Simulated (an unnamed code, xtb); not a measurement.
One start, two levels: [Si3]+, start arrangement: zigzag chain.

```xyz
3

Si    -0.5820    -1.5499    -1.0907
Si    -0.0394     0.5488    -0.5038
Si     0.6214     1.0011     1.5945
```
Charge +1, spin multiplicity 2.

With GFN2-xTB as run in xtb the first stationary point (minimum) lies 9.37 kcal/mol below the start; the network of the start is kept, and the end is a bent chain Si–Si–Si; point group C2v.

Q: What does PBE0-D3(BJ)/def2-TZVP, unrestricted (unnamed code) give from the same start?

A: A different structure: the first stationary point (minimum) lies 16.1 kcal/mol below the start; the atoms rearrange to a network that is planar, 3 bonds (3 Si with 2 neighbours); point group C2v.
Bond lengths (Å): Si1–Si2 2.243, Si1–Si3 2.421, Si2–Si3 2.243; angles (°): Si2–Si1–Si3 57.3, Si1–Si2–Si3 65.3, Si1–Si3–Si2 57.3. The multiplicity was held at 2; other spin states were not compared, and one may lie lower.
GFN2-xTB: This xTB method has no spin polarisation; the multiplicity only sets the occupations.
PBE0-D3(BJ): <S²> is 1.37 against 0.75 for a pure state, so the energy is that of a mixture of spin states. Bonds are judged by distance (1.2 times the sum of covalent radii, 1.32 for bridging hydrogen, 1.5 where pieces are held stiffly; atoms across a flat four-ring of two O, N, S or halogen bridges, and doubly bridged s-block atoms, are not joined).
